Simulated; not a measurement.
C₂H₃AlCl₂⁻, that is AlCl2(vinyl) with one electron more. Charge -1, multiplicity 2. Geometry PBE0-D4/def2-SVP, that of the neutral singlet; atoms count from 1.

```xyz
8

Al   -0.3952    0.0592   -1.3533
Cl    0.3728   -0.1836   -3.2868
Cl   -2.4234    0.5594   -1.1598
C     0.6814   -0.1586    0.2246
C     0.1582    0.0004    1.4506
H     1.7461   -0.4191    0.1556
H    -0.8957    0.2615    1.6060
H     0.7558   -0.1193    2.3631
```

The highest occupied level of the charge -1 doublet lies above zero (up to 1.51 eV). By energy differences its removal costs 0.14 eV (vertical, to the charge 0 singlet, at PBE0-D4/def2-TZVPD); a positive level beside a positive removal energy at the same level points to self-interaction error.

Q: Estimate the Mulliken populations from the PBE0/def2-TZVPD orbitals of the program.

A: 
```tsv
atom	charge (e)	spin (α − β)
Al1	0.02	0.63
Cl2	-0.38	0.01
Cl3	-0.38	0.03
C4	-0.07	-0.15
C5	-0.77	0.53
H6	0.23	-0.02
H7	0.19	-0.02
H8	0.17	-0.02
```
Mulliken values and Mayer orders depend strongly on the basis. With diffuse functions, as here, like atoms can get unlike values, and bond orders can come out too low or too high.

Q: Where does the spin sit?

A: Summed by element: Al 0.63, Cl 0.05, C 0.38, H -0.06, of 1 unpaired in all. Largest on single atoms: Al1 0.63, C5 0.53, C4 -0.15.

Q: And the Mayer bond orders between bonded heavy atoms (over 0.3)?

A: Al1–Cl2 1.01 (2.09 Å); Al1–Cl3 1.03 (2.10 Å); Al1–C4 1.24 (1.92 Å); C4–C5 1.80 (1.34 Å).
